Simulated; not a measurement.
All-electron atom: a nucleus of charge 102.1 with 101 electrons in [Rn] 5f14 7s1.

Method: Dirac Kohn-Sham, BLYP, spin-unpolarised, spherical densities, finite nucleus; Fermi nuclear charge, rms radius 5.9 fm (estimated from 0.836 A^(1/3) + 0.57 fm); computed with a radial shooting solver on a logarithmic mesh with Libxc functionals.

Energy parts (eV):
| part | energy |
|---|---|
| total | -1002924.83 |
| kinetic | 1310928.84 |
| electron-nucleus | -2665757.08 |
| Hartree | 367841.50 |
| exchange-correlation | -15938.08 |

Orbitals (lengths in bohr, moments of r in powers of bohr; <r^-3> diverges for s and p1/2):
| orbital | occ. | eigenvalue (eV) | <r^-3> |
|---|---|---|---|
| 1s1/2 | 2 | -149861.8 | - |
| 2s1/2 | 2 | -29170.94 | - |
| 2p1/2 | 2 | -28284.91 | - |
| 2p3/2 | 4 | -21763.75 | 51970 |
| 3s1/2 | 2 | -7600.977 | - |
| 3p1/2 | 2 | -7183.129 | - |
| 3p3/2 | 4 | -5640.250 | 13510 |
| 3d3/2 | 4 | -4983.172 | 2429 |
| 3d5/2 | 6 | -4691.732 | 1745 |
| 4s1/2 | 2 | -2050.562 | - |
| 4p1/2 | 2 | -1853.719 | - |
| 4p3/2 | 4 | -1430.999 | 3774 |
| 4d3/2 | 4 | -1120.908 | 651.7 |
| 4d5/2 | 6 | -1046.819 | 453.5 |
| 4f5/2 | 6 | -638.1232 | 118.8 |
| 4f7/2 | 8 | -617.2869 | 109.5 |
| 5s1/2 | 2 | -479.3956 | - |
| 5p1/2 | 2 | -396.7140 | - |
| 5p3/2 | 4 | -285.1733 | 987.9 |
| 5d3/2 | 4 | -164.3387 | 147.2 |
| 5d5/2 | 6 | -147.9860 | 100.2 |
| 6s1/2 | 2 | -71.6265 | - |
| 6p1/2 | 2 | -46.8755 | - |
| 6p3/2 | 4 | -30.1987 | 132.8 |
| 5f5/2 | 6 | -15.1756 | 14.30 |
| 5f7/2 | 8 | -12.8089 | 12.60 |
| 7s1/2 | 1 | -10.6494 | - |

The highest occupied level is 7s1/2 at -10.649 eV. The density falls to 0.001 e/bohr^3 at r = 4.27 bohr. Summed over all electrons, <r^2> = 64.33 bohr^2, which gives a Langevin (diamagnetic) susceptibility term of -51 x 10^-6 cm^3/mol. The electron density at the nucleus is 1.463e+07 e/bohr^3.

Timing: the run behind this took 0.16 s of wall time on one thread (processor not recorded).
